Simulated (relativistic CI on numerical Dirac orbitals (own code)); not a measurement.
# Md²⁺ (5f13) in a crystal field

Calculated by Dirac-Coulomb-Breit CI, separate exchange-only KLI orbitals for each configuration, QED by a radiative potential, valence Slater integrals scaled by 0.7, one configuration in a parametric crystal field (own radial code).

Field parameters in Wybourne normalisation; cubic f-shell fields have B⁴₄ = √(5/14) B⁴₀ and B⁶₄ = −√(7/2) B⁶₀. The field is a parameter set, without covalency.

S is read from ⟨S²⟩ = S(S + 1).

Powder χT (cm³ K mol⁻¹) by Van Vleck's formula, with temperature-independent terms:

| Field | 2 K | 5 K | 10 K | 20 K | 50 K | 100 K | 200 K | 300 K |
| --- | --- | --- | --- | --- | --- | --- | --- | --- |
| C2v, B20 = 150, B22 = -130, B40 = 1430, B42 = 170, B44 = -740, B60 = 370, B62 = 490, B64 = -610, B66 = 860 cm⁻¹ | 0.86 | 0.894 | 0.951 | 1.06 | 1.39 | 1.79 | 2.17 | 2.33 |
| C2v, B20 = -690, B22 = 60, B40 = -970, B42 = 60, B44 = -390, B60 = 840, B62 = -90, B64 = -400, B66 = 860 cm⁻¹ | 0.645 | 0.67 | 0.712 | 0.796 | 1.05 | 1.45 | 2 | 2.27 |
| D3d, B20 = 2620, B40 = -1310, B43 = -2880, B60 = 940, B63 = 150, B66 = -1150 cm⁻¹ | 1.06 | 1.08 | 1.09 | 1.13 | 1.24 | 1.43 | 1.77 | 2.01 |
| D3d, B20 = 1010, B40 = -1760, B43 = 2210, B60 = 410, B63 = 460, B66 = 760 cm⁻¹ | 0.701 | 0.715 | 0.74 | 0.789 | 0.935 | 1.18 | 1.62 | 1.93 |
| D4h, B20 = 2320, B40 = 460, B44 = -1750, B60 = -140, B64 = 50 cm⁻¹ | 1.28 | 1.31 | 1.37 | 1.47 | 1.76 | 2.04 | 2.22 | 2.3 |
| Oh, B40 = -3770, B60 = 1160 cm⁻¹ | 1.15 | 1.15 | 1.16 | 1.18 | 1.22 | 1.29 | 1.43 | 1.57 |

Problem. For C2v, B20 = -690, B22 = 60, B40 = -970, B42 = 60, B44 = -390, B60 = 840, B62 = -90, B64 = -400, B66 = 860 cm⁻¹: what effective moment follows at 300 K?

Solution. μ_eff = √(8χT) = 4.26 μB. The LS value g√(J(J + 1)) of the free ion's ²F°7/2 level is 4.54 μB.
